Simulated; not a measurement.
Species: U XXIX. Configuration: [Kr] 4d10 4f14 5s2 5p2.

Method: scalar-relativistic Kohn-Sham, LB94 model potential, spin-polarised, spherical densities, finite nucleus; open shells are filled with parallel spins first (spin-orbit coupling, left out, can overturn this in heavy ions); Fermi nuclear charge, rms radius 5.8571 fm; computed with a radial shooting solver on a logarithmic mesh with Libxc functionals.

Energy parts (hartree):
| part | energy |
|---|---|
| kinetic | 32566.0041 |
| electron-nucleus | -68175.7364 |
| Hartree | 8422.3900 |
(The LB94 potential has no energy functional, so no total or exchange-correlation energy is given.)

Orbitals (lengths in bohr, moments of r in powers of bohr; r(90%) holds 90 % of the orbital's charge):
orbital  occ.  eigenvalue (hartree)  r(90%)       <r^4>
1s up       1             -4302.175  0.0252   1.949e-07
1s down     1             -4302.173  0.0252   1.949e-07
2s up       1             -828.6711  0.0894  0.00002663
2s down     1             -828.6554  0.0894  0.00002663
2p up       3             -694.0621  0.0872  0.00002418
2p down     3             -694.0403  0.0872  0.00002418
3s up       1             -230.3397   0.217   0.0009350
3s down     1             -230.3223   0.217   0.0009351
3p up       3             -192.9298   0.227    0.001110
3p down     3             -192.9131   0.227    0.001110
3d up       5             -160.4134   0.213   0.0008538
3d down     5             -160.3998   0.213   0.0008538
4s up       1             -78.78598   0.455     0.01859
4s down     1             -78.76967   0.455     0.01863
4p up       3             -66.49815   0.492     0.02536
4p down     3             -66.49153   0.493     0.02544
4d down     5             -54.11423   0.520     0.03087
4d up       5             -54.11259   0.519     0.03077
4f down     7             -41.04137   0.527     0.03190
4f up       7             -41.03913   0.527     0.03178
5s down     1             -36.72327   0.861      0.2438
5s up       1             -36.69719   0.863      0.2461
5p up       2             -32.26643   0.939      0.3437
5p down     0             -32.26508   0.936      0.3401

The highest occupied level is 5p up at -878.01 eV. Summed over all electrons, <r^2> = 6.678 bohr^2, which gives a Langevin (diamagnetic) susceptibility term of -5.29 x 10^-6 cm^3/mol. The density falls to 0.001 e/bohr^3 at r = 1.43 bohr. For comparison, the ionisation energy in NIST's Atomic Spectra Database is 930 eV (theoretical). In exact Kohn-Sham theory the highest level is minus the ionisation energy; the functional's error, spin-orbit coupling or QED terms that a run lacks, the filling of open shells and the uncertainty of a tabulated value can all part the two. The spin density at the nucleus is -35.20 e/bohr^3 (1s -18.90, 2s 20.13, 3s 10.87, 4s 22.89, 5s -70.19). The electron density at the nucleus is 6.777e+06 e/bohr^3 (large components only). Spin moment in Bohr magnetons: 2.

The calculation behind this needed 0.28 s (wall time) on one thread (processor not recorded).
